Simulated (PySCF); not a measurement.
Si(Br)(OH) (BrHOSi), SMILES O[Si]Br (connectivity only; charge and spin as stated), neutral, multiplicity 1. Heavy atoms are numbered as in [Si:1]([Br:2])[OH:3]. Hydrogens are named by the atom that carries them.

Geometry optimised at B3LYP-D3(BJ)/def2-TZVP. The values are those of a single conformer.

These are PySCF with CAM-B3LYP/def2-TZVPD values and carry that method's errors.

ESP charges are fitted to the potential on shells at 1.4 to 2.0 van der Waals radii. Atomic charges (e), one atom of each kind:

| atom | meta-Löwdin | ESP fit | IAO |
|---|---|---|---|
| Si1 | 0.63 | 0.16 | 0.67 |
| Br2 | -0.28 | -0.11 | -0.28 |
| O3 (OH) | -0.71 | -0.45 | -0.76 |
| H on O3 | 0.36 | 0.40 | 0.37 |
